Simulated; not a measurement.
Reactions of `CC(C)[SiH3]`.

Isolated molecules relaxed with PBE0-D4/def2-TZVP; ΔE leaves out vibrations. CBS: MP2 limit from def2 TZ/QZ plus the TZ coupled-cluster correction, frozen cores. This one scheme is used for every species. Functionals use def2-TZVPP. def2 core potentials past Kr. For Cd, Ga, Se outer-core shells are correlated without core-valence functions, which leaves a few kJ/mol of doubt a bond. Scalar relativity is left out up to krypton. Each species was taken in one conformer, which may not be the lowest. Close contacts that the SMILES don't draw, and that count in the energies: Cl···Al 2.70 Å in `[NH2][AlH][CH2]Cl`.

| reaction | CCSD(T)/CBS(def2) (eV) |
| --- | --- |
| `CC(C)[SiH3]` + `[SH][GaH][SH]` → `C[CH](C)[Ga]([SH])[SH]` + SiH₄ | -0.03 |
| `CC(C)[SiH3]` + `BF` → `CC([SiH3])BF` + CH₄ | -0.74 |
| `CC(C)[SiH3]` + `N[SiH](N)Cl` → `N[SiH](Cl)N[SiH3]` + propane | -0.69 |
| `CC(C)[SiH3]` + `ClB(Cl)[SeH]` → `C[Se]B(Cl)Cl` + `CC[SiH3]` | ? |
| `CC(C)[SiH3]` + `F[Si](S)(Cl)Cl` → `CS[Si](F)(Cl)Cl` + `CC[SiH3]` | ? |
| `CC(C)[SiH3]` + `[NH2][Cd][OH]` → `[NH2][Cd][O][SiH3]` + propane | -1.25 |
| `CC(C)[SiH3]` + `BO` → `BOC(C)[SiH3]` + CH₄ | 0.38 |
| `CC(C)[SiH3]` + `[NH2][AlH][CH2]Cl` → `[NH2][AlH][CH]([SiH3])Cl` + propane | ? |
| `CC(C)[SiH3]` + `NC(O)(O)F` → `NC(O)(F)O[SiH3]` + propane | -0.97 |
| `CC(C)[SiH3]` + `C=C(C)F` → `C=C(F)C[SiH3]` + propane | -0.05 |

Question: Fill in the missing values. (Best estimate.)

Answer: Computed: `CC(C)[SiH3]` + `ClB(Cl)[SeH]` → `C[Se]B(Cl)Cl` + `CC[SiH3]`: -0.07 eV; `CC(C)[SiH3]` + `F[Si](S)(Cl)Cl` → `CS[Si](F)(Cl)Cl` + `CC[SiH3]`: +0.05 eV; `CC(C)[SiH3]` + `[NH2][AlH][CH2]Cl` → `[NH2][AlH][CH]([SiH3])Cl` + propane: -0.16 eV.

Largest T1 diagnostic: 0.016, for `[NH2][Cd][OH]`.

Wall times of runs on species here (4 to 15 atoms): PBE0-D4/def2-TZVPP single point (25 runs), 0.25 to 5.5 s each on 2 to 4 threads, plus one NVIDIA H100 GPU for one of the runs; PBE0-D4/def2-TZVP vibrational analysis (19 runs), 1.7 s to 3.3 min each on 2 to 4 threads, plus one NVIDIA H100 GPU for one of the runs. They ran on various AMD EPYC, Arm Neoverse and Intel Xeon processors (where recorded). Some hosts and some GPUs were shared, so the times are rough. The program was a development build.
